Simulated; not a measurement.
Input (PBE0/def2-QZVPP):
A basis named .json is the Basis Set Exchange file of that set.

Input:
```yaml
crystal:
  periodic: [false, false, false]
  atoms:
    - {symbol: Ta, position_ang: [0.18862028, 0.07174816, 0.25799694]}
    - {symbol: O, position_ang: [1.41592384, -0.94958338, -0.49354971]}
    - {symbol: O, position_ang: [-0.61401488, -1.26828388, 1.07915799]}
    - {symbol: Cl, position_ang: [-1.18732659, 0.73560722, -1.38344959]}
basis:
  gaussian:
    orbitals: def2-QZVPP.json
hamiltonian:
  xc: {name: PBE0}
total_charge: 1
magnetization: {spin_polarized: true, initial_magnetization: 1}
```

Output:

```
Functional definition: PBE0
integrals: 0.20 GiB planned
1191 factors; their error is unknown
mean field: 2.05 GiB planned
mean field evaluation 1: about -18117.9601 eV, gradient 9.8e1 eV
mean field evaluation 2: about -17652.6269 eV, gradient 2.8e2 eV
mean field evaluation 4: about -18148.9657 eV, gradient 3.5e1 eV
mean field evaluation 8: about -18155.7142 eV, gradient 7.9e-1 eV
mean field evaluation 16: about -18155.7473 eV, gradient 3.3e-2 eV
mean field evaluation 32: about -18154.7614 eV, gradient 8.0e0 eV
mean field -18155.74737298 eV, -667.2114095496 hartree, gradient 4.2e-5 eV, S^2 0.806890; 4 other end points of the search recorded, 0 dependent functions left out
reference -18155.74740132 eV, -667.2114105909 hartree; 23, 22 occupied and 242, 243 virtual orbitals, 1191 factors
Total energy: -18155.74740132 eV, -667.2114105909 hartree
```

The spin state was set by rule; other spins were not relaxed.
